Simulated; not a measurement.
These are the eigenvalues of the occupied orbitals of an atom or ion with whole-number occupations (eV). All-electron calculation, Dirac Kohn-Sham, PBE, spin-unpolarised, spherical densities, point nucleus. Program: a radial shooting solver on a logarithmic mesh with Libxc functionals.

1s1/2: -174586.3
2s1/2: -34920.97
2p1/2: -33791.70
2p3/2: -24924.61
3s1/2: -9313.199
3p1/2: -8811.366
3p3/2: -6684.184
3d3/2: -5964.559
3d5/2: -5586.439
4s1/2: -2662.036
4p1/2: -2428.164
4p3/2: -1831.174
4d3/2: -1485.192
4d5/2: -1385.616
4f5/2: -930.4901
4f7/2: -901.6625
5s1/2: -726.0144
5p1/2: -625.7237
5p3/2: -460.2741
5d3/2: -319.2864
5d5/2: -295.5184
6s1/2: -191.9321
6p1/2: -157.9594
5f5/2: -132.6551
5f7/2: -128.0939
6p3/2: -125.0021
6d3/2: -84.9692

Which element is it, and in what charge state? The configuration may be excited. Open shells, if any, fill j = l - 1/2 first.

Answer. Z = 108, hassium, charge +7: Hs7+ in [Rn] 5f14 6d1. The list shows which subshells hold electrons but not how many an open one holds; the 1s level, -6415.9 hartree, gives Z - s = 113.3 by -(Z - s)^2/2, which with screening and relativity narrows Z to a few neighbours, and the depths of the outer levels then fix element, charge and occupations together.

The calculation behind this took 0.22 s on one thread (processor not recorded).
